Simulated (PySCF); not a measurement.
**Peak assignment**

Molfile (atoms numbered from 1):
```
C5H10ClNSi2
     RDKit          3D

 19 19  0  0  0  0  0  0  0  0999 V2000
    3.5678   -1.9376   -1.3894 N   0  0  0  0  0  0  0  0  0  0  0  0
    2.7752   -1.3402   -0.8175 C   0  0  0  0  0  0  0  0  0  0  0  0
    1.4946   -0.3532    0.1240 Si  0  0  2  0  0  4  0  0  0  0  0  0
   -0.0177   -1.4667    0.4113 C   0  0  0  0  0  0  0  0  0  0  0  0
   -1.1943   -0.7353    1.0591 C   0  0  0  0  0  0  0  0  0  0  0  0
   -1.7978    0.3735    0.2083 C   0  0  2  0  0  0  0  0  0  0  0  0
   -2.3608   -0.2984   -1.3640 Cl  0  0  0  0  0  0  0  0  0  0  0  0
   -0.6514    1.8526   -0.2031 Si  0  0  0  0  0  4  0  0  0  0  0  0
    0.9453    1.1296   -0.9273 C   0  0  0  0  0  0  0  0  0  0  0  0
    2.1348    0.0498    1.3852 H   0  0  0  0  0  0  0  0  0  0  0  0
    0.2512   -2.3112    1.0480 H   0  0  0  0  0  0  0  0  0  0  0  0
   -0.3537   -1.8933   -0.5363 H   0  0  0  0  0  0  0  0  0  0  0  0
   -0.8780   -0.2821    2.0035 H   0  0  0  0  0  0  0  0  0  0  0  0
   -1.9745   -1.4673    1.2931 H   0  0  0  0  0  0  0  0  0  0  0  0
   -2.7082    0.7268    0.6966 H   0  0  0  0  0  0  0  0  0  0  0  0
   -1.3542    2.7302   -1.1379 H   0  0  0  0  0  0  0  0  0  0  0  0
   -0.3718    2.5372    1.0669 H   0  0  0  0  0  0  0  0  0  0  0  0
    0.7643    0.8030   -1.9510 H   0  0  0  0  0  0  0  0  0  0  0  0
    1.7192    1.8919   -0.9768 H   0  0  0  0  0  0  0  0  0  0  0  0
  1  2  3  0
  2  3  1  0
  3  4  1  0
  4  5  1  0
  5  6  1  0
  6  7  1  0
  6  8  1  0
  8  9  1  0
  9  3  1  0
  3 10  1  1
  4 11  1  0
  4 12  1  0
  5 13  1  0
  5 14  1  0
  6 15  1  1
  8 16  1  0
  8 17  1  0
  9 18  1  0
  9 19  1  0
M  END
```

PySCF calculation with shieldings: GIAO PBE0/pcSseg-1 and structure optimised with GFN2-xTB; in vacuum, relativity neglected, a single conformation.

δ = σ(ref) − σ, references computed at the same level: TMS for ¹³C (σref 186.93), ¹H (σref 31.72).

Q: Assign these signals to the numbered atoms. ¹³C{¹H} NMR (computed): δ 125.5 (C), 49.2 (CH), 31.9 (CH2), 9.3 (CH2), -11.0 (CH2).

A: 
125.5 → C2, nitrile carbon: typical of a nitrile
49.2 → C6, sp3 CH bonded to Cl and Si: pulled downfield by the heteroatom
31.9 → C5, sp3 CH2 in a ring: a saturated carbon with 2 carbon neighbours and no heteroatom attached
9.3 → C4, sp3 CH2 bonded to Si: an electropositive neighbour leaves it electron-rich and shielded
-11.0 → C9, sp3 CH2 bonded to 2 Si: an electropositive neighbour leaves it electron-rich and shielded

Q: Assign these signals to the numbered atoms. ¹H NMR (300 MHz, computed): δ 4.55 (m, 1H), 4.47 (m, 1H), 4.42 (m, 1H), 3.72 (m, 1H), 2.53 (m, 1H), 1.92 (m, 1H), 1.86 (m, 1H), 0.92 (m, 1H), 0.74 (m, 1H), 0.12 (m, 1H).

A: 
4.55 → H10, hydrogen on a silicon bonded to 3 C, in a 6-membered ring
4.47 → H16, hydrogen on a silicon bonded to 2 C, in a 6-membered ring
4.42 → H17, hydrogen on a silicon bonded to 2 C, in a 6-membered ring
3.72 → H15, hydrogen on an sp3 CH bonded to Cl and Si: its carbon carries Cl, an electronegative neighbour
2.53 → H14, hydrogen on an sp3 CH2 in a ring
1.92 → H12, hydrogen on an sp3 CH2 bonded to Si
1.86 → H13, hydrogen on an sp3 CH2 in a ring
0.92 → H11, hydrogen on an sp3 CH2 bonded to Si
0.74 → H18, hydrogen on an sp3 CH2 bonded to 2 Si: an electropositive neighbour shields it, as in TMS itself
0.12 → H19, hydrogen on an sp3 CH2 bonded to 2 Si

H10 and H16; H16 and H17; H12 and H13 lie closer than the usual error of such a calculation, so a measured spectrum could show them in the other order.

Carbons that carry Cl, above all several Cl atoms, come out too deshielded, partly because spin–orbit coupling is missing. Shifts are as computed. Against solution values, carbons near 30 ppm lie about +3 ppm off and those near 130 ppm about +5 ppm; carbons on Cl a further +6 ppm. Of 1309 compounds with measured shifts, 239 miss one by over three times the rms of a fit or turn the order of signals round; such compounds aren't used in these exercises. Multiplicities follow the n + 1 count of equivalent neighbours, as no J values were calculated; m marks all less simple cases, F and P coupling included.

Time and hardware: the PBE0/pcSseg-1 NMR shielding run behind this (19 atoms in its input) took 92 s of wall time on one thread of Arm Neoverse N1, with a peak memory of 1.1 GiB. The host was shared with other jobs, which can slow a run.
